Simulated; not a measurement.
Reactions of C2H5Cl (`CCCl`).

Calculated with an electronic-structure code (gas phase, PBE0-D4/def2-TZVP geometries, no zero-point term in ΔE). CBS: MP2 limit from def2 TZ/QZ plus the TZ coupled-cluster correction, frozen cores. This one scheme is used for every species. def2 core potentials past Kr. For In, Mg outer-core shells are correlated without core-valence functions, which leaves a few kJ/mol of doubt a bond. Each species was taken in one conformer, which may not be the lowest.

Problem. Order these by ΔE at CCSD(T)/CBS, lowest first. (Best estimate.)
A. `CCCl` + `O[SiH2]O` → `O[SiH](O)CCl` + CH₄
B. `CCCl` + `[CH3][In]([OH])[F]` → `C[O][In]([CH3])[F]` + `CCl`
C. `CCCl` + `[NH2][MgH]` → `C[CH2][Mg][NH2]` + HCl

Solution. A (-40.6 kJ/mol), C (-26.4 kJ/mol), B (+64.5 kJ/mol).

Largest T1 diagnostic: 0.016, for `[CH3][In]([OH])[F]`.

Wall-clock times of runs on species here: PBE0-D4/def2-TZVP vibrational analysis (9 runs), 1.5 s to 2.9 min each. They ran on 2 to 4 threads of Arm Neoverse V1 or Arm Neoverse V2 (where recorded). Some shared hosts; development build.
